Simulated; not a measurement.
Results of a calculation; reference values are marked as such.
Problem. Spin polarisation of the 5f12 shell in Fm. Start: [Rn] 5f(up 6, down 6) 7s2; electrons of 5f are moved from spin down to spin up, other shells keep equal spins. Level of theory: scalar-relativistic Kohn-Sham, PBE, spin-polarised, spherical densities, finite nucleus; Fermi nuclear charge, rms radius of each element as measured or else 0.836 A^(1/3) + 0.57 fm (a radial shooting solver on a logarithmic mesh with Libxc functionals). Estimate the energy gained and the exchange splitting at a moment of 2 Bohr magnetons.

Solution. At moment 2 the spin-polarisation energy is -0.569 eV and the 5f exchange splitting 1.138 eV, that is 0.569 eV per Bohr magneton; E = -I m^2/4 would give I = 0.569 eV.

Time and hardware: two timed runs behind this took 0.35 s of wall time each, on one thread (processor not recorded).
